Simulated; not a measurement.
The numbers below are computed, except where a source is named.
Species: Sg. Configuration: [Rn] 5f14 6d4 7s2. Code: a radial shooting solver on a logarithmic mesh with Libxc functionals. Model: non-relativistic Kohn-Sham, PBE, spin-unpolarised, spherical densities, point nucleus; relativity is left out, which matters for an element this heavy.

Radial electron density D(r) = 4 pi r^2 rho(r):

```
   r/bohr * D(r) (the largest magnitude, 200, reaches the edge; | marks zero)
0.0005552 |*
0.0007707 | *
 0.001061 |  *
 0.001462 |    *
 0.002029 |       *
 0.002794 |            *
 0.003879 |                   *
 0.005342 |                           *
 0.007415 |                                  *
  0.01021 |                                     *
  0.01406 |                                    *
  0.01952 |                                   *
  0.02688 |                                          *
  0.03732 |                                                     *
  0.05139 |                                                     *
  0.07078 |                                                *
  0.09825 |                                                      *
   0.1353 |                                                 *
   0.1878 |                                       *
   0.2587 |                                          *
   0.3562 |                       *
   0.4945 |                *
    0.681 |               *
   0.9453 |       *
    1.302 |   *
    1.807 | *
    2.489 |*
    3.427 *
    4.758 *
    6.552 *
    9.096 *
    12.53 *
```

D(r) has 5 maxima, at r = 0.0108, 0.0441, 0.109, 0.243, 0.580 bohr, and minima at 0.0179, 0.0708, 0.185, 0.453 bohr, inside which lie 1.88, 11.38, 31.70, 61.93 electrons.

Time and hardware: the calculation behind this needed 0.15 s (wall time) on one thread (processor not recorded).
